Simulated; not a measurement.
Question: These are the eigenvalues of the occupied orbitals of an atom or ion with whole-number occupations (hartree). Calculated with a radial shooting solver on a logarithmic mesh with Libxc functionals: non-relativistic Kohn-Sham, r2SCAN, spin-polarised, spherical densities, point nucleus; meta-GGA in the generalised Kohn-Sham scheme.

orbital  eigenvalue
1s up     -3056.309
1s down   -3056.307
2s up     -519.1610
2s down   -519.1609
2p up     -500.2250
2p down   -500.2241
3s up     -125.5974
3s down   -125.5971
3p up     -116.5538
3p down   -116.5531
3d up     -99.69963
3d down   -99.69884
4s up     -28.90730
4s down   -28.90596
4p up     -24.86279
4p down   -24.86124
4d up     -17.39704
4d down   -17.39533
4f up      -7.26729
4f down    -7.26539
5s up      -5.15462
5s down    -5.15060
5p up      -3.74762
5p down    -3.74417
5d up      -1.41880
5d down    -1.41242
6s up      -0.52571
6s down    -0.46721
6p up      -0.24213
6p down    -0.18558

Which element is it, and in what charge state? The configuration may be excited. Open shells, if any, are filled with parallel spins first.

Answer: Z = 84, polonium, charge 0: Po in [Hg] 6p4. The list shows which subshells hold electrons but not how many an open one holds; the 1s level, -3056.3 hartree, gives Z - s = 78.2 by -(Z - s)^2/2, which with screening narrows Z to a few neighbours, and the depths of the outer levels then fix element, charge and occupations together.

The run behind this took 0.19 s on one thread (processor not recorded).
